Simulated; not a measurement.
Ionisation of neutral rutherfordium, [Rn] 5f14 6d2 7s2, to [Rn] 5f14 6d1 7s2 as the strength of local exchange is varied. Calculated with a radial shooting solver on a logarithmic mesh with Libxc functionals: scalar-relativistic Kohn-Sham, Slater X-alpha exchange (alpha = 2/3 is LDA exchange), no correlation, spin-polarised, spherical densities, finite nucleus; open shells are filled with parallel spins first (spin-orbit coupling, left out, can overturn this in heavy ions); Fermi nuclear charge, rms radius 5.95 fm (estimated from 0.836 A^(1/3) + 0.57 fm).

alpha  E(Rf) (hartree)  exchange (hartree)  IE (eV)  -e of the level emptied (eV)  <r> of it (bohr)
0.648      -38415.4229           -547.1716    5.009                    1.721 (6d)             2.902
0.667      -38431.6404           -563.4690    5.182                    1.856 (6d)             2.867
0.687      -38448.7195           -580.6395    5.367                    2.002 (6d)             2.832
0.867      -38602.7948           -735.8889    7.167                    3.497 (6d)             2.575
1.034      -38746.3274           -881.0728    9.041                    5.139 (6d)             2.401

NIST Atomic Spectra Database: 6.02 +/- 0.04 eV (theoretical). The Delta-SCF value meets it near alpha = 0.75. Open shells are spherical and high-spin; term and fine-structure splittings are not resolved. Spin-orbit splitting is averaged out at the scalar-relativistic level.

Time and hardware: 10 timed runs behind this took 0.45 to 0.49 s of wall time each (median 0.46 s), on one thread (processor not recorded).
